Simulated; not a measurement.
Reactions of `C=[CH][GeH]([OH])[SH]`.

Program: an electronic-structure code. Geometries: PBE0-D4/def2-TZVP. ΔE: electronic, gas phase. CCSD(T)/CBS is the MP2 limit (def2-TZVPP, def2-QZVPP) plus CCSD(T) − MP2 in def2-TZVPP, frozen cores. This one scheme is used for every species. Functionals use def2-TZVPP. For Ge, Se outer-core shells are correlated without core-valence functions, which leaves a few kJ/mol of doubt a bond. Scalar relativity is left out up to krypton. Each species was taken in one conformer, which may not be the lowest. Close contacts that the SMILES don't draw, and that count in the energies: S···Ge 2.69 Å in `[OH][GeH]1[CH2]S[CH2]1`.

```tsv
reaction	B2PLYP (kJ/mol)	CCSD(T)/CBS(def2) (kJ/mol)
`C=[CH][GeH]([OH])[SH]` → `C[O][Ge][S]C`	-8	4
`C=[CH][GeH]([OH])[SH]` + `N[Si](F)(F)[SiH3]` → `[NH2][GeH]([OH])[SH]` + `C=C[Si](F)(F)[SiH3]`	49	50
`C=[CH][GeH]([OH])[SH]` + `NCF` → `[OH][GeH]([F])[SH]` + `C=CCN`	-83	-82
`C=[CH][GeH]([OH])[SH]` + NH₃ → `[NH2][GeH]([OH])[SH]` + ethylene	-18	-14
`C=[CH][GeH]([OH])[SH]` → `[OH][GeH]1[CH2]S[CH2]1`	57	48
`C=[CH][GeH]([OH])[SH]` + fluoromethane → `[OH][GeH]([SH])[CH2]F` + ethylene	24	26
`C=[CH][GeH]([OH])[SH]` + H₂ → `[OH][GeH2][SH]` + ethylene	-25	-17
`C=[CH][GeH]([OH])[SH]` → `CC(=S)[O][GeH3]`	100	111
`C=[CH][GeH]([OH])[SH]` + H₂Se → `[OH][GeH]([SH])[SeH]` + ethylene	-67	-64
`C=[CH][GeH]([OH])[SH]` + `OC(F)[SeH]` → `[OH][GeH]([SH])[SeH]` + `C=CC(O)F`	-93	-92
```

Largest T1 diagnostic: 0.015, for `CC(=S)[O][GeH3]`.

Wall-clock times of runs on species here (2 to 12 atoms): PBE0-D4/def2-TZVPP single point (20 runs), 0.05 to 17 s each on 2 to 4 threads, plus one NVIDIA H100 GPU for one of the runs; CCSD(T)/def2-TZVPP single point (20 runs), 0.1 s to 7.3 min each on 2 to 4 threads, plus one NVIDIA H100 GPU for one of the runs. They ran on various AMD EPYC, Arm Neoverse and Intel Xeon processors (where recorded). Some hosts and some GPUs were shared with other jobs. The program was a development build.
